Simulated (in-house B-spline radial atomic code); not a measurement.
**BLYP excitations of At5+**

Method: BLYP. Computed with a B-spline radial code for spherical atoms: linear response of the closed shell [Xe] 4f14 5d10 6s2 with the functional's adiabatic kernel; scalar-relativistic (spin-free one-electron X2C), finite nucleus, no spin-orbit coupling, no double excitations, S, P, D and F terms only; shells from n = 4 respond. Only terms of natural parity with L up to 3 were computed.

Spin-orbit coupling is strong here, so these LS terms don't match observed levels.

Command:
```bash
python run_td.py task.json out
```
Settings (radii: box in bohr, nucleus in fm):
```
Z                        85
electrons                80
configuration            [Xe] 4f14 5d10 6s2
hamiltonian              x2c
method                   b88,lyp
box_radius               16.35
rms_radius               5.53912
intervals                70
```

Cost of the run: 2.6 s on 1 thread of Intel(R) Xeon(R) Platinum 8559C (Emerald Rapids), on a shared host.

The lowest states, in the order of their Tamm-Dancoff energies; the method's threshold (minus the highest occupied level) is 68.84 eV. Labels give the largest channel, * marks a mixed state, and oscillator strengths are full-response dipole values. Semilocal kernels can invert the small singlet-triplet splittings of Rydberg terms. Energies in eV:

```tsv
state	full response	Tamm-Dancoff	oscillator strength
6s → 6p 3P	15.240	15.297	-
6s → 6p 1P	18.706	19.234	1.65
6s → 6d 3D	?	?	-
6s → 6d 1D	34.83	34.84	-
6s → 5f 3F	34.88	34.93	-
6s → 5f 1F	36.27	36.28	-
6s → 7s 3S	?	?	-
6s → 7s 1S	37.32	37.36	-
5d → 6p 3P	40.15	40.18	-
5d → 6p 3F	40.38	40.39	-
```

Problem. Where does 6s → 7s 3S lie?

Solution. At 36.50 eV in full response, 36.50 eV in Tamm-Dancoff.

Problem. Where does 6s → 6d 3D lie?

Solution. At 33.83 eV in full response, 33.85 eV in Tamm-Dancoff.

Problem. How large is the singlet-triplet splitting of 6s → 6p (P terms) in Tamm-Dancoff?

Solution. 3.94 eV, from the unrounded values.

Problem. What polarisabilities and dispersion coefficient does the method give?

Solution. Dipole 5.713 bohr³, quadrupole 11.17 bohr⁵, C6 28.54 hartree·bohr⁶ for two such species.
